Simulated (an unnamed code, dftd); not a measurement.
Reaction: BH3S (SMILES SB) → BH2S (SMILES S[BH], doublet) + H (doublet) (the B-H bond breaks)
Each species at its own B3LYP-D3(BJ)/def2-TZVP minimum (unnamed code).

Property: bond dissociation energy (enthalpy at 298 K, B3LYP-D3(BJ) rigid-rotor harmonic-oscillator terms), in kJ/mol. UHF or UKS for unpaired electrons; spin-orbit terms are left out. Correlated methods leave the cores frozen. Rows without X2C or -DK are non-relativistic. CBS(X,Y): correlation extrapolated as X^-3, Hartree-Fock from the larger set (Q,5: extrapolated as (X+1)exp(-9√X)). A bracket is a step between two methods taken in the basis named. Functionals run without relativity, which enters their misses. Double hybrids freeze cores in their MP2 part. 'core' is core correlation in cc-pwCVTZ (1s frozen past Ne), 'X2C' scalar relativity in cc-pVTZ-DK, both at CCSD(T). For partners of very few electrons the exact lower level stands in for a higher one.

Compared with CCSD(T)/CBS(cc-pV(Q+d)Z,cc-pV(5+d)Z) + [CCSDT(Q) - CCSD(T)]/cc-pV(T+d)Z + [CCSDTQ - CCSDT(Q)]/cc-pV(D+d)Z + core + X2C (unnamed code): 438.0 kJ/mol.

Costs are rough ratios of core time, to one figure, on one kind of shared machine, summed over the single points of the molecules; atoms, geometries and frequencies are left out. The first row took roughly 7 core seconds; short runs hold start-up time.

```json
[
 {"level": "PBE-D3(BJ)/def2-TZVPD", "program": "unnamed code + dftd3", "cost relative to the first row": "1", "difference (kJ/mol)": "-21.3"},
 {"level": "B3LYP-D3(BJ)/def2-TZVPD", "program": "unnamed code + dftd3", "cost relative to the first row": "1", "difference (kJ/mol)": "-4.4"},
 {"level": "B2PLYP-D3(BJ)/def2-TZVPD", "program": "unnamed code + dftd3", "cost relative to the first row": "2", "difference (kJ/mol)": "-6.8"},
 {"level": "wB97M-V/def2-TZVPD", "program": "unnamed code", "cost relative to the first row": "2", "difference (kJ/mol)": "4.1"},
 {"level": "CCSD(T)/cc-pV(T+d)Z", "program": "unnamed code", "cost relative to the first row": "4", "difference (kJ/mol)": "-4.0"},
 {"level": "CCSDT(Q)/cc-pV(D+d)Z", "program": "unnamed code", "cost relative to the first row": "10", "difference (kJ/mol)": "-18.4"},
 {"level": "CCSDTQ/cc-pV(D+d)Z", "program": "unnamed code", "cost relative to the first row": "800", "difference (kJ/mol)": "-18.4"}
]
```

The dearest row costs roughly 800 times the first. Costs within a factor of two don't rank. The table holds for this case alone.
